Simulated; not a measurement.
# Worked example: the step energy

An elementary step of C3H10Cl2HfN2, singlet (C₃H₁₀Cl₂HfN₂ ([CH3][NH][Hf]([Cl])([Cl])[N]([CH3])[CH3]) → C₂H₅Cl₂HfN ([CH3][N]1[CH2][Hf]1([Cl])[Cl]) + CH₅N ([CH3][NH2]) (still joined by a long Hf–N bond); Hf–N, C–H broken or loosened, Hf–C, N–H formed or tightened). “Start” and “end” are the PBE0-D4/def2-TZVP structures reached by relaxing down either side of its saddle point, with the molecules still in contact.

Basis: def2-TZVPP and def2-QZVPP; cores frozen in the correlated methods. Core potentials replace the inner electrons of the atoms past krypton.

Energies in eV:

| quantity | end | start |
| --- | --- | --- |
| Hartree–Fock, triple zeta (X = 3) | -32520.73732 | -32521.97088 |
| Hartree–Fock, quadruple zeta (X = 4) | -32521.73140 | -32522.97155 |
| MP2 correlation, X = 3 | -45.39850 | -45.11978 |
| MP2 correlation, X = 4 | -49.45248 | -49.18103 |
| CCSD(T) correlation, X = 3 | -49.15535 | -48.93892 |

Q: Work out the step energy at the basis limit: extrapolate Hartree–Fock as E(X) = E∞ + A exp(−7.88 √X) and the MP2 correlation as E(X) = E∞ + B X^−2.97 (the exponents that Neese and Valeev fitted for def2-TZVPP and QZVPP), then add CCSD(T) − MP2 in triple zeta.

A: Each step is linear, so take the differences first (end − start): Hartree–Fock 1.23356 (X = 3) and 1.24015 (X = 4); MP2 correlation -0.27872 and -0.27145; CCSD(T) correlation -0.21643.
Two points give E∞ = E(4) + w [E(4) − E(3)], with w = 1/(exp(7.88 (2 − √3)) − 1) = 0.1377 for Hartree–Fock and w = 1/((4/3)^2.97 − 1) = 0.7407 for the correlation.
Hartree–Fock: 1.24015 + 0.1377 × 0.00659 = 1.2411 eV.
MP2 correlation: -0.27145 + 0.7407 × 0.00727 = -0.2661 eV.
CCSD(T) − MP2: -0.21643 − (-0.27872) = 0.0623 eV.
Sum: 1.2411 + (-0.2661) + 0.0623 = 1.0373 eV, or 23.92 kcal/mol. Plain CCSD(T) in triple zeta gives 1.0171 eV, so the larger basis shifts the result by 0.0202 eV.

No T1 diagnostic of these runs exceeds 0.015.

Labels in which every atom is bracketed show which atoms are joined, not bond orders.

For scale, one of the runs: CCSD(T)/def2-TZVPP, 435 basis functions, launched by `dft run in.yaml --threads 4 --pin off --events-out ev --progress --plain --max-ram 66560MiB --backend cuda --devices 0, --max-vram 37GiB`. Time: 28 s of wall clock on 4 CPU threads of an AMD EPYC 7R13 and a share of one NVIDIA H100; the host was shared. Peak host memory: 1.1 GiB.
